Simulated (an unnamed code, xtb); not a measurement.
One start relaxed at several levels (xtb for GFN2-xTB, else the unnamed code in def2-TZVP; correlated levels with the program's default frozen cores; the unnamed code runs restricted): [PH4]+, start shape: trigonal monopyramidal.

```xyz
5

P     -0.0900    -0.1908    -0.2009
H      0.3601     0.7633     0.8034
H     -0.1669     0.8807    -1.1844
H     -1.2493    -0.5092     0.6212
H      1.1461    -0.9438    -0.0395
```
Charge +1, spin multiplicity 1.

Bonds are judged by distance (1.2 times the sum of covalent radii, 1.32 for bridging hydrogen, 1.5 where pieces are held stiffly; atoms across a flat four-ring of two O, N, S or halogen bridges, and doubly bridged s-block atoms, are not joined).

| level | first stationary point | lowering from it (kcal/mol) | final structure | point group | P–H bonds (Å) | lowest mode (cm⁻¹) | rough cost (core-s, shared machine) |
|---|---|---|---|---|---|---|---|
| GFN2-xTB | minimum | 0.0 | same bonds, tetrahedral | Td | 1.375 | 872 | - |
| HF | minimum | 0.0 | same bonds, tetrahedral | Td | 1.385 | 1107 | 5 |
| MP2 | minimum | 0.0 | same bonds, tetrahedral | Td | 1.393 | 1021 | 8 |
| CCSD(T) | minimum | 0.0 | same bonds, tetrahedral | Td | 1.397 | 1000 | 40 |
